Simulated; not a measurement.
H, 1 electrons, occupied as 1s1.

Calculated with a radial shooting solver on a logarithmic mesh with Libxc functionals: non-relativistic Kohn-Sham, PBE, spin-polarised, spherical densities, point nucleus; open shells are filled with parallel spins first.

Energy parts (Ry):
total: -0.99998
kinetic: 0.98962
electron-nucleus: -1.98833
Hartree: 0.61365
exchange-correlation: -0.61493

Orbitals (lengths in bohr, moments of r in powers of bohr; <r^-3> diverges for s and p1/2):
orbital  occ.  eigenvalue (Ry)    <r>  <r^-3>
1s up       1         -0.55818  1.542       -

The highest occupied level is 1s up at -7.594 eV. The electron density at the nucleus is 0.3288 e/bohr^3.

Cost: the calculation behind this took 0.11 s on one thread of Arm Neoverse N1. The host was shared with other jobs, which can slow a run.
